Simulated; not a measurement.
A set of 12 reactions (redistribution), with CCSD(T)/CBS values in kJ/mol:

```csv
reaction,ΔE
`C=C[SiH2]C=N` + `N[SiH2]S[SiH3]` → `N=C[SiH2][SiH2]N` + `C=CS[SiH3]`,110.2
`C[Si](F)(Cl)N=C=O` + `CCO[SiH3]` → `CCO[Si](C)(F)Cl` + `O=C=N[SiH3]`,-16.5
`C[N](C)[Hf]([F])([SH])[Cl]` + `CS[SiH2]I` → `C[N](C)[Hf]([F])([Cl])[I]` + `CS[SiH2]S`,-35.7
`F[Si](Cl)(Cl)[O][GeH3]` + `O=C=N[SiH2]O` → `O=C=N[Si](F)(Cl)Cl` + `O[SiH2][O][GeH3]`,16.9
`[SiH3]OB(S)Cl` + `C[SiH2][SnH3]` → `CB(S)O[SiH3]` + `Cl[SiH2][SnH3]`,-14.9
`O[SiH](O)/C=C/[SiH3]` + `C[SiH2]S[SiH2]Cl` → `O[SiH](O)S[SiH2]Cl` + `C[SiH2]/C=C/[SiH3]`,-5.8
`[CH3][GeH2][CH2]Cl` + `C=C(F)[SiH2]N` → `C=[C](F)[GeH2][CH3]` + `N[SiH2]CCl`,1.2
`[OH][Mg][Cl]` + `BB(C)CC` → `C[CH2][Mg][Cl]` + `BB(C)O`,20.5
`CO[SiH2][SiH2]O` + `CNC1=CB1` → `O[SiH2]NC1=CB1` + `CO[SiH2]C`,-157.2
`C[SiH](N)[AlH2]` + `OB[CH2][AlH2]` → `C[SiH](N)[CH2][AlH2]` + `O[BH][AlH2]`,42.4
`B[SiH2][SiH2]O` + `O=COC[SiH3]` → `O=CO[SiH2][SiH2]O` + `BC[SiH3]`,-227.4
`[CH3][GeH2][CH2]Cl` + `BOC=N` → `N=[CH][GeH2][CH2]Cl` + `BOC`,69.4
```

Gas-phase electronic energies from the program, PBE0-D4/def2-TZVP geometries. CBS: MP2 limit from def2 TZ/QZ plus the TZ coupled-cluster correction, frozen cores. Double bonds are as drawn, so ΔE can hold a change between cis and trans. Functionals use def2-TZVPP. B3LYP here is the variant with VWN-RPA as its local correlation; programs differ in this. def2 core potentials past Kr. For Ge, Hf, I, Mg, Sn outer-core shells are correlated without core-valence functions, which leaves a few kJ/mol of doubt a bond. Scalar relativity is left out up to krypton. Each species was taken in one conformer, which may not be the lowest.

Give the mean, mean absolute and largest difference (level minus CCSD(T)/CBS, kJ/mol) for: r2SCAN-D4, PBE0-D4, B3LYP-D4, B2PLYP, PBE, PBE0, HF/def2-TZVPP, SCS-MP2/def2-TZVPP, CCSD/def2-TZVPP, CCSD(T)/def2-TZVPP, HF/def2-QZVPP, MP2/def2-QZVPP, SCS-MP2/def2-QZVPP, CCSD/CBS(def2). (Best estimate.)

The calculation gave: 
```csv
level,mean,mean absolute,largest
r2SCAN-D4,1.6,3.6,7.9
PBE0-D4,1.9,5.4,18.8
B3LYP-D4,0.1,3.1,10.1
B2PLYP,0.1,2.2,-5.8
PBE,2.8,9.6,29.8
PBE0,2.4,6.2,21.0
HF/def2-TZVPP,0.6,4.2,13.5
SCS-MP2/def2-TZVPP,-0.8,2.3,-5.6
CCSD/def2-TZVPP,-0.2,1.3,-4.1
CCSD(T)/def2-TZVPP,-0.5,2.2,-6.8
HF/def2-QZVPP,0.6,4.7,14.5
MP2/def2-QZVPP,-0.7,4.1,-13.1
SCS-MP2/def2-QZVPP,-0.5,2.5,-7.0
CCSD/CBS(def2),0.3,1.1,2.9
```

The largest T1 diagnostic in the set is 0.016, for `O=C=N[SiH3]` (customary mark 0.02).

CCSD(T)/CBS is a level of theory with its own doubt, and the functionals carry their triple-zeta basis error, so these figures describe this set and don't rank the functionals.

Wall times of runs on species here (4 to 15 atoms): PBE0-D4/def2-TZVPP single point (47 runs), 0.65 to 29 s each on 2 to 4 threads, plus one NVIDIA H100 GPU for 8 of the runs; B3LYP-D4/def2-TZVPP single point (47 runs), 0.85 to 23 s each on 2 to 4 threads, plus one NVIDIA H100 GPU for 8 of the runs; CCSD(T)/def2-QZVPP single point (2 runs), 20 to 75 s each on 3 to 4 threads, plus one NVIDIA H100 GPU for one of the runs; PBE0-D4/def2-TZVP vibrational analysis (31 runs), 8.5 s to 5 min each on 2 to 4 threads, plus one NVIDIA H100 GPU for 5 of the runs. They ran on various AMD EPYC, Arm Neoverse and Intel Xeon processors (where recorded). Some hosts and some GPUs were shared with other jobs. The program was a development build.
